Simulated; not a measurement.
Problem. Valence configurations of the berkelium ion Bk3+ (all share [Rn]). Method: non-relativistic Kohn-Sham, r2SCAN, spin-polarised, spherical densities, point nucleus; open shells are filled with parallel spins first (spin-orbit coupling, left out, can overturn this in heavy ions); meta-GGA in the generalised Kohn-Sham scheme; relativity is left out, which matters for an element this heavy; computed with a radial shooting solver on a logarithmic mesh with Libxc functionals. Order these by energy: 5f7 7s1; 5f7 7p1; 5f7 6d1; 5f6.5 6d1.5; 5f7.5 7p0.5; 5f8; 5f5 7p3; 5f6 6d1 7p1; 5f6 6d1 7s1; 5f5.5 7p2.5.

Solution. From the lowest, in eV above it: 5f8 0.000; 5f7.5 7p0.5 10.808; 5f7 6d1 12.722; 5f7 7s1 18.445; 5f7 7p1 22.834; 5f6.5 6d1.5 23.295; 5f6 6d1 7s1 41.570; 5f6 6d1 7p1 46.218; 5f5.5 7p2.5 78.435; 5f5 7p3 100.47. NIST lists [Rn] 5f8 as the ground configuration; this level of theory agrees among the configurations tried. The energies are those of spherical high-spin densities, not of single terms. Relativity is left out, which favours d and f over s occupation in heavy atoms.

Timing: 10 timed runs behind this took 0.31 to 0.35 s of wall time each (median 0.32 s), on one thread (processor not recorded).
